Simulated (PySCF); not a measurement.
**A survey of $^{17}$O NMR shifts**

PySCF 2.14.0 with density-fitted response routines calculation with GFN2-xTB structure and GIAO PBE0/pcSseg-1 shieldings; non-relativistic, one averaged value for each set of equivalent atoms, isolated molecule, a single conformation.

Shieldings were converted by a linear fit to measured shifts: $^{17}$O: δ = 266.70 − 0.911σ (rms 10.7 ppm, 155 shifts, 12.2 ppm with the 3 outliers that the fit left out vs liquid water, solution or neat liquid). A few per cent of atoms miss by over 2 rms, more outside the fitted compound classes.

Problem. Give the $^{17}$O shifts of `CC(C)(C)NC=O`, `OCc1cc(Cl)no1`.

Solution. 
| compound | environment | δ (ppm) |
| --- | --- | --- |
| CC(C)(C)NC=O | amide-type carbonyl oxygen | 349.9 |
| [OH:1][CH2:2][c:3]1[cH:4][c:5]([Cl:6])[n:7][o:8]1 | O8: aromatic ring oxygen | 325.5 |
| [OH:1][CH2:2][c:3]1[cH:4][c:5]([Cl:6])[n:7][o:8]1 | O1: alcohol oxygen | 3.2 |

Problem. Match the shifts 690.8, 550.5, 341.3, 1.2, -28.9 ppm to `CC(=O)NC(C)C`, `CN1CCOCC1`, `C=CC(=O)[Si@H](F)CC`, `C#C[C@@](F)(CC)[SiH2]O`, `CC(=O)c1cnn(C)n1`.

Solution. 690.8: C=CC(=O)[Si@H](F)CC (carbonyl oxygen); 550.5: CC(=O)c1cnn(C)n1 (ketone oxygen); 341.3: CC(=O)NC(C)C (amide-type carbonyl oxygen); 1.2: CN1CCOCC1 (ether oxygen); -28.9: C#C[C@@](F)(CC)[SiH2]O (oxygen bonded to Si, H).

In solution the two oxygens of a carboxylic acid give one averaged line by proton exchange, and hydrogen bonding shields acid and N–H amide carbonyl oxygens by tens of ppm; neither is in these numbers.

Run times: 7 timed runs behind this (PBE0/pcSseg-1 NMR shielding; inputs of 12 to 18 atoms) took 22 to 49 s of wall time each (median 26 s), on one thread of various Arm Neoverse processors (where recorded). Some hosts were shared with other jobs.
